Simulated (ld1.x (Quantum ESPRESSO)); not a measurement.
# Building the TM potential for Si (PBEsol, scalar-relativistic).

The input file (ld1.x (Quantum ESPRESSO) 7.5):

```
&input
   title='Si', zed=14., rel=1, dft='PBESOL', iswitch=3,
   config='[Ne] 3s1.5 3p2.5 3d-2',
   nld=3, rlderiv=0.85, eminld=-12.0, emaxld=5.0, deld=0.04
 /
 &inputp
   pseudotype=2, tm=.true., lloc=0,
   nlcc=.true., rcore=0.55,
   file_pseudopw='Si.UPF', file_wfcaegen='ae.wfc', file_wfcncgen='nc.wfc', file_beta='beta', file_chi='chi'
 /
3
2P  2  1   6.00   0.00  0.70  0.70  0.0
3D  3  2  -2.00   0.20  0.70  0.70  0.0
2S  1  0   2.00   0.00  0.75  0.75  0.0
 &test
   configts(1)='2s2 2p6 3s1.5 3p2.5'
 /
```

Command:

```bash
ld1.x < Si.in > Si.out
```

The program printed (shortened: banner, matrices, multipoles, cross overlaps and the repeated all-electron block are left out):

```
Program LD1 v.7.5
     --------------------------- All-electron run ----------------------------

     Si
     scalar relativistic calculation

     atomic number is 14.00
     dft =PBESOL   lsd =0 sic =0 latt =0  beta=0.20 tr2=1.0E-14
     Exchange-correlation= PBESOL
                           (   1   4  10   8   0   0   0)
     mesh =1141 r(mesh) = 100.57892 a.u. xmin = -7.00 dx = 0.01250
     1 Ry =  13.60569312 eV, c = 137.03599908

     n l     nl                  e(Ry)          e(Ha)          e(eV)
     1 0     1S 1( 2.00)      -131.0628       -65.5314     -1783.1999
     2 0     2S 1( 2.00)       -10.2877        -5.1439      -139.9717
     2 1     2P 1( 6.00)        -7.0752        -3.5376       -96.2624
     3 0     3S 1( 1.50)        -0.8198        -0.4099       -11.1542
     3 1     3P 1( 2.50)        -0.3204        -0.1602        -4.3599

     final scf error:  5.4E-15 reached in  20 iterations

     Etot =    -578.349652 Ry,    -289.174826 Ha,   -7868.847876 eV

     Ekin =     579.646940 Ry,     289.823470 Ha,    7886.498387 eV
     Encl =   -1381.238764 Ry,    -690.619382 Ha,  -18792.710747 eV
     Eh   =     263.377109 Ry,     131.688555 Ha,    3583.428126 eV
     Exc  =     -40.134937 Ry,     -20.067469 Ha,    -546.063642 eV

     normalization and overlap integrals

     s(1S/1S) =  1.000000  <r> =   0.1114  <r2> =    0.0167  r(max) =   0.0723
     s(2S/2S) =  1.000000  <r> =   0.5687  <r2> =    0.3866  r(max) =   0.4543
     s(2P/2P) =  1.000000  <r> =   0.5378  <r2> =    0.3651  r(max) =   0.3861
     s(3S/3S) =  1.000000  <r> =   2.1510  <r2> =    5.3882  r(max) =   1.7744
     s(3P/3P) =  1.000000  <r> =   2.7460  <r2> =    9.0488  r(max) =   2.1403

     ------------------------ End of All-electron run ------------------------

     --------------------- Generating NC pseudopotential ---------------------

      Generating local pot.: lloc=0, matching radius rcloc =   0.7500

      Computing core charge for nlcc:

       r > 0.55 : true rho core
       r < 0.55 : rho core = a sin(br)/r    a=   0.63  b=   4.98

      Integrated core pseudo-charge :   3.97

      Wfc   2P  rcut= 0.695  Using Troullier-Martins method

      Wfc   3D  rcut= 0.695  Using Troullier-Martins method

     ------------------- End of pseudopotential generation -------------------

     Computing logarithmic derivative in   0.85403
     Computing logarithmic derivative in   0.85403
     Computing the partial wave expansion
       no projector for channel:   0
     R is outside the sphere for l=    1 j= 0.00
     R is outside the sphere for l=    2 j= 0.00

     ---------------------- Testing the pseudopotential ----------------------

     Si
     scalar relativistic calculation

     atomic number is 14.00   valence charge is 12.00
     dft =PBESOL   lsd =0 sic =0 latt =0  beta=0.20 tr2=1.0E-14
     mesh =1141 r(mesh) = 100.57892 xmin = -7.00 dx = 0.01250

     n l     nl             e AE (Ry)        e PS (Ry)    De AE-PS (Ry)
     1 0     2S   1( 2.00)      -10.28773      -10.28782        0.00009
     2 1     2P   1( 6.00)       -7.07516       -7.07530        0.00014
     2 0     3S   1( 1.50)       -0.81982       -0.83962        0.01979  !
     3 1     3P   1( 2.50)       -0.32044       -0.32285        0.00241

     eps = 5.0E-15  iter = 24

     Etot =    -578.349652 Ry,    -289.174826 Ha,   -7868.847876 eV
     Etotps =  -205.178393 Ry,    -102.589196 Ha,   -2791.594249 eV

     Ekin =     151.209635 Ry,      75.604817 Ha,    2057.311890 eV
     Encl =    -400.857900 Ry,    -200.428950 Ha,   -5453.949577 eV
     Ehrt =     144.533363 Ry,      72.266681 Ha,    1966.476580 eV
     Ecxc =     -25.248789 Ry,     -12.624395 Ha,    -343.527277 eV
     (Ecc =      -1.908684 Ry,      -0.954342 Ha,     -25.968965 eV)
     Epseu=     -74.814701 Ry,     -37.407351 Ha,   -1017.905865 eV

     ---------------------- End of pseudopotential test ----------------------
```

ld1.x takes every shell without a wave as core, so the model core holds the 3p, 3s electrons as well and exchange and correlation see them twice. This cancels in the reference configuration, but the file is broken for other ones, and its errors say nothing about a proper core correction.

Generation and configuration tests took about 2.6 s on one core of a shared server CPU.

Transferability test of the new file with ld1.x, input:

```
&input
   title='Si', zed=14., rel=1, dft='PBESOL', iswitch=2,
   config='[Ne] 3s1.5 3p2.5 3d-2'
 /
 &test
   file_pseudo='Si.UPF', nconf=8,
   configts(1)='2s2 2p6 3s1.5 3p2.5',
   configts(2)='2s2 2p6 3s2 3p2',
   configts(3)='2s2 2p6 3s2 3p1',
   configts(4)='2s2 2p6 3s2 3p0',
   configts(5)='2s2 2p6 3s0 3p0',
   configts(6)='2s2 2p6 3s2 3p1.5',
   configts(7)='2s2 2p6 3s1 3p0',
   configts(8)='2s2 2p6 3s2 3p2.3'
 /
```

```bash
ld1.x < Si.test.in > Si.test.out
```

Pseudopotential blocks of its output, shortened (energy terms left out):

```
     ---------------------- Testing the pseudopotential ----------------------

     n l     nl             e AE (Ry)        e PS (Ry)    De AE-PS (Ry)
     1 0     2S   1( 2.00)      -10.28773      -10.28782        0.00009
     2 1     2P   1( 6.00)       -7.07516       -7.07530        0.00014
     2 0     3S   1( 1.50)       -0.81982       -0.83962        0.01979  !
     3 1     3P   1( 2.50)       -0.32044       -0.32285        0.00241

     eps = 8.6E-15  iter = 23

     Etot =    -578.349652 Ry,    -289.174826 Ha,   -7868.847876 eV
     Etotps =  -205.178393 Ry,    -102.589197 Ha,   -2791.594252 eV

     ---------------------- End of pseudopotential test ----------------------

          ---------------------- Testing the pseudopotential ----------------------

     n l     nl             e AE (Ry)        e PS (Ry)    De AE-PS (Ry)
     1 0     2S   1( 2.00)      -10.22571      -10.22461       -0.00111
     2 1     2P   1( 6.00)       -7.01359       -7.01180       -0.00180
     2 0     3S   1( 2.00)       -0.79147       -0.81026        0.01879  !
     3 1     3P   1( 2.00)       -0.29819       -0.30134        0.00315

     eps = 8.0E-15  iter = 21

     Etot =    -578.597829 Ry,    -289.298915 Ha,   -7872.224505 eV
     Etotps =  -205.434837 Ry,    -102.717419 Ha,   -2795.083354 eV
     dEtot_ae =      -0.248178 Ry
     dEtot_ps =      -0.256444 Ry,   Delta E=       0.008267 Ry

     ---------------------- End of pseudopotential test ----------------------

          ---------------------- Testing the pseudopotential ----------------------

     n l     nl             e AE (Ry)        e PS (Ry)    De AE-PS (Ry)
     1 0     2S   1( 2.00)      -10.92337      -10.93627        0.01290  !
     2 1     2P   1( 6.00)       -7.71235       -7.72386        0.01151  !
     2 0     3S   1( 2.00)       -1.39551       -1.43713        0.04162  !
     3 1     3P   1( 1.00)       -0.85454       -0.88222        0.02768  !

     eps = 5.2E-15  iter = 24

     Etot =    -578.030952 Ry,    -289.015476 Ha,   -7864.511746 eV
     Etotps =  -204.853140 Ry,    -102.426570 Ha,   -2787.168961 eV
     dEtot_ae =       0.318700 Ry
     dEtot_ps =       0.325253 Ry,   Delta E=      -0.006553 Ry

     ---------------------- End of pseudopotential test ----------------------

          ---------------------- Testing the pseudopotential ----------------------

     n l     nl             e AE (Ry)        e PS (Ry)    De AE-PS (Ry)
     1 0     2S   1( 2.00)      -11.79060      -11.81090        0.02030  !
     2 1     2P   1( 6.00)       -8.58182       -8.59937        0.01755  !
     2 0     3S   1( 2.00)       -2.09391       -2.16847        0.07456  !
     3 1     3P   1( 0.00)       -1.50483       -1.56727        0.06244  !

     eps = 7.6E-15  iter = 16

     Etot =    -576.857661 Ry,    -288.428831 Ha,   -7848.548313 eV
     Etotps =  -203.635947 Ry,    -101.817973 Ha,   -2770.608200 eV
     dEtot_ae =       1.491990 Ry
     dEtot_ps =       1.542446 Ry,   Delta E=      -0.050456 Ry

     ---------------------- End of pseudopotential test ----------------------

          ---------------------- Testing the pseudopotential ----------------------

     n l     nl             e AE (Ry)        e PS (Ry)    De AE-PS (Ry)
     1 0     2S   1( 2.00)      -14.10785      -14.15890        0.05105  !
     2 1     2P   1( 6.00)      -10.90328      -10.95266        0.04938  !
     2 0     3S   1( 0.00)       -3.66775       -3.94058        0.27283  !
     3 1     3P   1( 0.00)       -2.97661       -3.24536        0.26875  !

     eps = 4.4E-15  iter = 14

     Etot =    -571.073275 Ry,    -285.536637 Ha,   -7769.847729 eV
     Etotps =  -197.561549 Ry,     -98.780775 Ha,   -2687.961812 eV
     dEtot_ae =       7.276377 Ry
     dEtot_ps =       7.616844 Ry,   Delta E=      -0.340467 Ry

     ---------------------- End of pseudopotential test ----------------------

          ---------------------- Testing the pseudopotential ----------------------

     n l     nl             e AE (Ry)        e PS (Ry)    De AE-PS (Ry)
     1 0     2S   1( 2.00)      -10.55105      -10.55762        0.00657  !
     2 1     2P   1( 6.00)       -7.33935       -7.34496        0.00561  !
     2 0     3S   1( 2.00)       -1.07904       -1.10832        0.02928  !
     3 1     3P   1( 1.50)       -0.56219       -0.57667        0.01448  !

     eps = 8.7E-15  iter = 21

     Etot =    -578.384058 Ry,    -289.192029 Ha,   -7869.315998 eV
     Etotps =  -205.216723 Ry,    -102.608362 Ha,   -2792.115758 eV
     dEtot_ae =      -0.034406 Ry
     dEtot_ps =      -0.038330 Ry,   Delta E=       0.003924 Ry

     ---------------------- End of pseudopotential test ----------------------

          ---------------------- Testing the pseudopotential ----------------------

     n l     nl             e AE (Ry)        e PS (Ry)    De AE-PS (Ry)
     1 0     2S   1( 2.00)      -12.89825      -12.93245        0.03419  !
     2 1     2P   1( 6.00)       -9.69133       -9.72313        0.03180  !
     2 0     3S   1( 1.00)       -2.89271       -3.02847        0.13576  !
     3 1     3P   1( 0.00)       -2.25619       -2.37686        0.12067  !

     eps = 6.2E-15  iter = 20

     Etot =    -574.366136 Ry,    -287.183068 Ha,   -7814.649383 eV
     Etotps =  -201.042499 Ry,    -100.521249 Ha,   -2735.322539 eV
     dEtot_ae =       3.983516 Ry
     dEtot_ps =       4.135895 Ry,   Delta E=      -0.152379 Ry

     ---------------------- End of pseudopotential test ----------------------

          ---------------------- Testing the pseudopotential ----------------------

     n l     nl             e AE (Ry)        e PS (Ry)    De AE-PS (Ry)
     1 0     2S   1( 2.00)      -10.05663      -10.05067       -0.00596  !
     2 1     2P   1( 6.00)       -6.84437       -6.83782       -0.00655  !
     2 0     3S   1( 2.00)       -0.63651       -0.65000        0.01348  !
     3 1     3P   1( 2.30)       -0.15663       -0.15399       -0.00264

     eps = 8.3E-15  iter = 24

     Etot =    -578.665689 Ry,    -289.332845 Ha,   -7873.147788 eV
     Etotps =  -205.502755 Ry,    -102.751378 Ha,   -2796.007425 eV
     dEtot_ae =      -0.316038 Ry
     dEtot_ps =      -0.324362 Ry,   Delta E=       0.008325 Ry

     ---------------------- End of pseudopotential test ----------------------
```
